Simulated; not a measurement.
Input (CCSD(T)/def2-TZVPPD):
A basis named .json is the Basis Set Exchange file of that set.

Input:
```yaml
crystal:
  periodic: [false, false, false]
  atoms:
    - {symbol: Fe, position_ang: [-0.00000000, -0.00000000, -1.35066566]}
    - {symbol: Br, position_ang: [0.00000000, 0.00000000, 1.00335163]}
basis:
  gaussian:
    orbitals: def2-TZVPPD.json
magnetization: {spin_polarized: true, initial_magnetization: 5}
correlation: {method: ccsd_t, electrons: outside_noble_gas}
```

Output:

```
Functional definition: HF
integrals: 0.33 GiB planned
824 factors; integrals over basis functions are off by at most 1.2e-3 eV
mean field: 0.68 GiB planned
mean field evaluation 1: about -104349.9262 eV, gradient 1.5e1 eV
mean field evaluation 2: about -104350.0812 eV, gradient 1.5e1 eV
mean field evaluation 4: about -104353.1394 eV, gradient 3.0e0 eV
mean field evaluation 8: about -104353.3234 eV, gradient 9.9e-1 eV
mean field evaluation 16: about -104353.3659 eV, gradient 1.4e-2 eV
mean field evaluation 32: about -104353.7361 eV, gradient 1.1e-6 eV
mean field evaluation 64: about -104353.3658 eV, gradient 2.0e-4 eV
mean field evaluation 96: about -104351.4204 eV, gradient 8.7e0 eV
mean field evaluation 128: about -104353.7761 eV, gradient 7.7e-1 eV
mean field evaluation 160: about -104353.7034 eV, gradient 4.0e0 eV
mean field evaluation 192: about -104349.9267 eV, gradient 6.9e0 eV
mean field evaluation 224: about -104352.0636 eV, gradient 3.1e0 eV
mean field evaluation 256: about -104350.3376 eV, gradient 2.9e-4 eV
mean field evaluation 288: about -104353.4326 eV, gradient 1.1e0 eV
mean field evaluation 320: about -104353.7361 eV, gradient 2.6e-3 eV
mean field evaluation 352: about -104350.5773 eV, gradient 2.2e-2 eV
mean field evaluation 384: about -104350.4608 eV, gradient 6.9e-1 eV
mean field evaluation 416: about -104350.0867 eV, gradient 5.9e-4 eV
mean field evaluation 448: about -104350.2962 eV, gradient 2.5e-1 eV
mean field evaluation 480: about -104350.2132 eV, gradient 9.5e-1 eV
mean field evaluation 512: about -104350.3280 eV, gradient 2.6e0 eV
mean field evaluation 544: about -104353.7361 eV, gradient 1.8e-4 eV
mean field evaluation 576: about -104348.4146 eV, gradient 2.8e-1 eV
mean field -104353.73606165 eV, -3834.9290667629 hartree, gradient 2.2e-6 eV, S^2 8.756205; 20 other end points of the search recorded, 0 dependent functions left out
determinant -104353.73606165 eV, -3834.9290667629 hartree, with singles and doubles -104363.19688113 eV, -3835.2767454661 hartree
determinant -104353.45999220 eV, -3834.9189213976 hartree, with singles and doubles -104362.92150747 eV, -3835.2666256706 hartree
determinant -104353.36579138 eV, -3834.9154595815 hartree, with singles and doubles -104362.89620960 eV, -3835.2656959910 hartree
determinant -104350.57728373 eV, -3834.8129838155 hartree, with singles and doubles -104359.98456085 eV, -3835.1586948731 hartree
determinant -104350.33763854 eV, -3834.8041770170 hartree, with singles and doubles -104359.80869319 eV, -3835.1522318556 hartree
determinant -104350.31931508 eV, -3834.8035036423 hartree, with singles and doubles -104359.76162609 eV, -3835.1505021717 hartree
determinant -104350.24476564 eV, -3834.8007640010 hartree, with singles and doubles -104359.71795546 eV, -3835.1488973056 hartree
determinant -104353.73606165 eV, -3834.9290667629 hartree, with singles and doubles -104363.19211697 eV, -3835.2765703862 hartree
determinant -104353.45999220 eV, -3834.9189213976 hartree, with singles and doubles -104362.91172604 eV, -3835.2662662096 hartree
determinant -104353.36579138 eV, -3834.9154595815 hartree, with singles and doubles -104362.87884242 eV, -3835.2650577588 hartree
23 core orbitals not correlated
reference -104353.73606165 eV, -3834.9290667629 hartree; 10, 5 occupied and 91, 96 virtual orbitals, 824 factors
second order -8.91365551 eV of doubles, -0.00000000 eV of singles
coupled cluster: 0.62 GiB planned
cycle   1  -9.45605578 eV  change   -4.6e-7 eV  update   5.2e-6
perturbative correction -0.34202957 eV, -0.0125693550 hartree
Total energy: -104363.53414700 eV, -3835.2891397581 hartree
```

The spin state was set by rule; other spins were not relaxed.
